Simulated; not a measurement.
`C[SiH2][SiH2]N` + `BO[SiH](O)S` → `N[SiH2][SiH](O)S` + `BO[SiH2]C`  (redistribution)

Computed with an electronic-structure code on PBE0-D4/def2-TZVP structures; ΔE is electronic, products minus reactants. CCSD(T)/CBS adds triple-zeta CCSD(T) − MP2 to the extrapolated MP2 energy (def2 sets, frozen cores). Functionals use def2-TZVPP. B3LYP here is the variant with VWN-RPA as its local correlation; programs differ in this. One conformer a species, not always the lowest.

`C[SiH2][SiH2]N`:

Z-matrix (Å, degrees):
```
C
Si 1 1.878
H 1 1.092 2 110.7
H 1 1.092 2 110.9 3 -120.0
H 1 1.092 2 110.7 3 119.8
Si 2 2.342 1 111.4 3 -61.3
H 2 1.491 1 110.2 3 61.0
H 2 1.494 1 109.8 3 178.6
N 6 1.725 2 109.1 1 -172.0
H 6 1.500 2 108.1 1 -45.9
H 6 1.490 2 111.2 1 69.7
H 9 1.008 6 119.9 2 -170.2
H 9 1.007 6 119.3 2 47.6
```

`BO[SiH](O)S`:

Z-matrix (Å, degrees):
```
Si
O 1 1.650
S 1 2.116 2 114.7
O 1 1.629 2 107.8 3 115.7
H 1 1.478 2 105.5 3 -122.8
B 2 1.348 1 137.2 3 19.5
H 3 1.344 1 92.8 2 -75.7
H 4 0.959 1 117.6 2 30.2
H 6 1.201 2 120.3 1 1.0
H 6 1.199 2 117.8 1 -179.4
```

`N[SiH2][SiH](O)S`:

Cartesian coordinates in Å:
```
N 1.140 -1.454 0.583
Si 0.195 -0.227 1.359
Si -0.598 1.039 -0.446
O 0.670 1.504 -1.392
S -1.926 -0.322 -1.445
H 0.683 -2.064 -0.077
H 1.815 -1.971 1.125
H -0.912 -0.705 2.241
H 1.126 0.568 2.204
H -1.313 2.301 -0.139
H 1.335 0.828 -1.543
H -2.215 0.502 -2.469
```

`BO[SiH2]C`:

Z-matrix (Å, degrees):
```
Si
O 1 1.663
C 1 1.855 2 108.8
H 1 1.485 2 106.8 3 120.0
H 1 1.488 2 109.0 3 -121.7
B 2 1.345 1 132.5 3 120.3
H 3 1.092 1 111.0 2 -62.7
H 3 1.093 1 110.3 2 177.5
H 3 1.092 1 110.8 2 57.8
H 6 1.205 2 120.2 1 0.2
H 6 1.200 2 118.1 1 -179.7
```

| level | ΔE (kcal/mol) | difference from CCSD(T)/CBS |
| --- | --- | --- |
| PBE-D4 | 2.1 | -0.7 |
| B3LYP-D4 | 2.2 | -0.6 |
| ωB97M-V | 2.7 | -0.1 |
| B2PLYP | 2.7 | -0.1 |
| B3LYP | 2.6 | -0.2 |
| MP2/def2-TZVPP | 2.7 | -0.1 |
| CCSD/def2-TZVPP | 3.3 | 0.5 |
| MP2/def2-QZVPP | 2.5 | -0.3 |
| MP2/CBS(def2) | 2.4 | -0.4 |
| CCSD/CBS(def2) | 3.0 | 0.2 |
| CCSD(T)/CBS | 2.8 | 0 |

Largest T1 diagnostic among the species: 0.013.

CCSD(T)/CBS has its own doubt, a few kJ/mol and more with outer-core shells, so smaller differences from it don't rank the levels.

Wall-clock times of runs on species here (10 to 13 atoms): PBE-D4/def2-TZVPP single point (4 runs), 1.3 to 3 s each; B3LYP-D4/def2-TZVPP single point (4 runs), 2.1 to 6.5 s each; B97M-V/def2-TZVPP single point (3 runs), 3.6 to 8.5 s each; MP2/def2-QZVPP single point (4 runs), 8.5 to 27 s each; PBE0-D4/def2-TZVP relaxation (4 runs), 19 s to 1.8 min each; CCSD(T)/def2-TZVPP single point (4 runs), 66 s to 3.8 min each. They ran on 2 to 4 threads of various AMD EPYC, Arm Neoverse and Intel Xeon processors. The hosts were shared, so the times are rough. The program was a development build.
